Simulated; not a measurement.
Cost and result for the atomization energy of C3H7BOS (`C=COB(C)S`) (13 atoms, 12 bonds).

Cartesian coordinates in Å:
```
C 1.899 1.573 0.719
C 1.090 0.572 0.411
O -0.167 0.790 -0.056
B -1.036 -0.213 -0.388
C -0.703 -1.740 -0.275
S -2.664 0.290 -0.993
H 1.587 2.604 0.611
H 2.893 1.363 1.089
H 1.384 -0.468 0.514
H -0.451 -2.013 0.756
H -1.535 -2.372 -0.589
H 0.163 -2.001 -0.891
H -2.459 1.616 -0.907
```

Total charge 0; spin multiplicity 1. The structure was optimised at the PBE0-D4/def2-TZVP level. It is one conformer, not always the lowest. Program: an electronic-structure code. All runs use 4 threads of an Intel Xeon Platinum 8375C on a shared host. Times are those of one run each, without the atoms' runs, and a repeat can differ threefold. Electronic energies, without spin–orbit coupling; frozen cores. CCSD(T)/CBS adds CCSD(T) − MP2 in def2-TZVPP to the MP2 limit, and its time is that of the two runs behind it. T1 = 0.013. B3LYP takes the VWN-RPA correlation (the form of Gaussian; ORCA's B3LYP/G).

CCSD(T)/CBS is a level of theory with its own doubt, some kJ/mol a heavy atom from the limit and from the frozen cores, so smaller differences don't rank the functionals.

| level | functions | atomization (kJ/mol) | difference from CCSD(T)/CBS | per bond |
| --- | --- | --- | --- | --- |
| B3LYP-D4/def2-TZVPP (with forces) | 295 | 5294.4 | 20.5 | 1.7 |
| PBE0-D4/def2-TZVPP | 295 | 5327.8 | 53.9 | 4.5 |
| CCSD(T)/def2-TZVPP | 295 | 5149.7 | -124.2 | -10.3 |
| CCSD(T)/CBS(def2) | – | 5273.9 | 0.0 | 0.0 |
| ωB97X-V/def2-TZVPP | 295 | 5293.5 | 19.6 | 1.6 |
| MP2/def2-QZVPP | 565 | 5322.4 | 48.5 | 4.0 |
| ωB97M-V/def2-TZVPP (with forces) | 295 | 5313.2 | 39.3 | 3.3 |
| B2PLYP/def2-TZVPP | 295 | 5239.8 | -34.1 | -2.8 |
| r2SCAN-D4/def2-TZVPP (with forces) | 295 | 5324.8 | 50.9 | 4.2 |
| PBE-D4/def2-TZVPP (with forces) | 295 | 5425.0 | 151.1 | 12.6 |

**Question.** Order the runs by time, with rough figures. (An estimate is asked.)

**Answer.** The program gave: PBE-D4/def2-TZVPP (with forces) 2.6 s; PBE0-D4/def2-TZVPP 3 s; r2SCAN-D4/def2-TZVPP (with forces) 4.3 s; B3LYP-D4/def2-TZVPP (with forces) 4.6 s; B2PLYP/def2-TZVPP 5.5 s; ωB97X-V/def2-TZVPP 7 s; ωB97M-V/def2-TZVPP (with forces) 11 s; MP2/def2-QZVPP 23 s; CCSD(T)/def2-TZVPP 6.3 min; CCSD(T)/CBS(def2) 6.7 min.

The D4 term adds +42.8 kJ/mol with B3LYP and +22.8 kJ/mol with PBE0; it sums over pairs of atoms, weighted by their polarisabilities, and B3LYP, whose exchange is more repulsive, gets the larger term. In def2-TZVPP, CCSD(T) changes the Hartree–Fock value by +1225.9 kJ/mol (the triples alone add +82.3 kJ/mol) and MP2 changes it by +1325.8 kJ/mol; breaking electron pairs costs correlation energy, which Hartree–Fock lacks. From PBE to PBE0 (25 % exact exchange), in def2-TZVPP and without D4, the atomization energy moves by −93.1 kJ/mol: exact exchange takes away binding that semilocal exchange gives to molecules.
